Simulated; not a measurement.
Program: an electronic-structure code.

input.yaml

```yaml
crystal:
  periodic: [false, false, false]
  atoms:
    - { symbol: "N", position_ang: [-1.148765, 0.402476, -0.790146] }
    - { symbol: Sn, position_ang: [0.552981, 0.36553, 0.391757] }
    - { symbol: S, position_ang: [1.240205, -1.984799, 0.425732] }
    - { symbol: H, position_ang: [-1.664704, 1.287575, -0.727634] }
    - { symbol: H, position_ang: [-0.95364, 0.225312, -1.781629] }
    - { symbol: H, position_ang: [0.035663, 0.92745, 1.939019] }
    - { symbol: H, position_ang: [1.949194, 1.19312, -0.214014] }
    - { symbol: H, position_ang: [-0.010933, -2.416674, 0.756914] }
basis:
  gaussian: { orbitals: def2-SVPD }
hamiltonian:
  xc: pbe
neb:
  order_check: false
  images: 7
  f_tol: 0.03
  max_iterations: 8
  final_atoms:
    - { symbol: "N", position_ang: [-1.148765, 0.402476, -0.790146] }
    - { symbol: Sn, position_ang: [0.552981, 0.36553, 0.391757] }
    - { symbol: S, position_ang: [1.240205, -1.984799, 0.425732] }
    - { symbol: H, position_ang: [-1.664704, 1.287575, -0.727634] }
    - { symbol: H, position_ang: [-0.95364, 0.225312, -1.781629] }
    - { symbol: H, position_ang: [0.035663, 0.92745, 1.939019] }
    - { symbol: H, position_ang: [1.949194, 1.19312, -0.214014] }
    - { symbol: H, position_ang: [-0.010933, -2.416674, 0.756914] }
  initial_path: idpp
```

Run as:

```bash
$ dft run input.yaml --threads 2 --pin off --max-ram 3072MiB --backend cpu --events-out ev --progress --plain --runs-dir out
```

Q: What does the program answer?

A: The program refused the input.

```
Error: invalid value for `neb.final_atoms`: is identical to crystal.atoms — the two endpoints must differ for a path to exist
```

Timing: the PBE/def2-SVPD path search behind this (8 atoms in its input) lasted 0.03 s of wall time on 2 threads of Arm Neoverse V1. The host was shared with other jobs. The program was a development build.
